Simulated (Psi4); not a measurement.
Here is a job for Psi4.
```
memory 2 GB

molecule {
0 1
C     1.75134802   -0.01003860   -0.62242699
Si   -0.01704949   -0.01184987   -0.00590827
O    -0.87700248   -1.11492948   -0.79118722
F    -0.73172445    1.41838748   -0.12820296
F    -0.13612802   -0.25829367    1.57412678
H     2.22928518   -0.96827422   -0.44462918
H     2.33657009    0.75294384   -0.11740230
H     1.79488772    0.18778604   -1.68873917
H    -1.80344616   -1.26773430   -0.61576821
}

set {
  basis def2-svp
  freeze_core true
}

energy('mp4')
print_variables()
```

What does this run give for the number of basis functions, MP2 correlation energy, total energy, nuclear repulsion energy?


- number of basis functions = 94
- MP2 correlation energy = -0.7896 Eh
- total energy = -603.5636 Eh
- nuclear repulsion energy = 262.0004 Eh
